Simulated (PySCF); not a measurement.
Gas-phase reaction: 4 Zn + 2 C3H8O (1-propanol) → 4 ZnCH3 + CH3COOH

Method: PySCF energies plus ideal-gas RRHO corrections (1 bar). † marks an energy on the PBE0/def2-TZVP geometry and frequencies; other levels use their own. CCSD(T) freezes the core. 6-31G* has spherical d functions here. Open shells (unrestricted): ZnCH3 (multiplicity 2); the rest are closed-shell singlets. B3LYP is the form with VWN-RPA correlation. Zn: all electrons, no relativistic terms. ZnCH3: computed as isolated molecules; such fragments, hydroxides, amides, oligomers or adducts are transient or little studied in the gas. CCSD(T) isn't extrapolated to the basis-set limit.

```tsv
level	ΔH°(298 K), kJ
B3LYP/6-31G*	___
CCSD(T)/def2-SVP†	___
HF/def2-TZVP†	297
M06-2X/def2-TZVP†	372
r2SCAN/def2-TZVP†	281
LDA/def2-TZVP†	366
ωB97X-V/def2-TZVP†	___
```

Q: What belongs in the gaps?

A: 
- B3LYP/6-31G*, ΔH°(298 K), kJ: 169
- CCSD(T)/def2-SVP†, ΔH°(298 K), kJ: 411
- ωB97X-V/def2-TZVP†, ΔH°(298 K), kJ: 368
